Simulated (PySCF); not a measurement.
A species of formula C4HF5 has this rotational fingerprint, computed with PBE0-D3(BJ)/def2-SVP geometry optimisation, gas phase (PySCF 2.14.0):

| Property | Result |
| --- | --- |
| Rotational constants | A = 3210, B = 985.5, C = 754.1 MHz |
| Dipole components | \|μa\| = 0.28 D, \|μb\| = 0.99 D, \|μc\| = 0.02 D |
| Inertial defect | -0.05 u·Å² |
| κ | -0.81 |

**Question.** Which candidate fits, each taken in the one conformer that was computed?
A. `C#CC(F)(F)C(F)(F)F`
B. `[F:1]/[CH:2]=[C:3](\[F:4])[C:5]([F:6])=[C:7]([F:8])[F:9]` with C2–C3–C5–F6 1°
C. `FC(F)C#CC(F)(F)F`

**Answer.** B. It is F/C=C(\F)C(F)=C(F)F, an asymmetric top. The candidates at the same level (rigid rotor, commonest isotopes):

| SMILES | A (MHz) | B (MHz) | C (MHz) | μa (D) | μb (D) | μc (D) | Δ (u·Å²) | point group | rotor |
| --- | --- | --- | --- | --- | --- | --- | --- | --- | --- |
| F/C=C(\F)C(F)=C(F)F | 3210 | 985.5 | 754.1 | 0.28 | 0.99 | 0.02 | -0.05 | – | asymmetric top |
| C#CC(F)(F)C(F)(F)F | 2253 | 1510 | 1329 | 1.85 | 1.35 | 0.00 | -178.64 | Cs | asymmetric top |
| FC(F)C#CC(F)(F)F | 3631 | 650.9 | 619.3 | 0.69 | 0.00 | 1.48 | -99.60 | Cs | near-prolate asymmetric top |

`FC(F)C#CC(F)(F)F` has B 34 % too low; `C#CC(F)(F)C(F)(F)F` has C 76 % too high. No structure here is proved a minimum.

Run times: 3 timed runs behind this (PBE0-D3(BJ)/def2-SVP geometry optimisation; inputs of 10 atoms) took 61 to 97 s of wall time each, on one thread of Arm Neoverse V1 or Arm Neoverse V2 (where recorded). Some hosts were shared with other jobs.
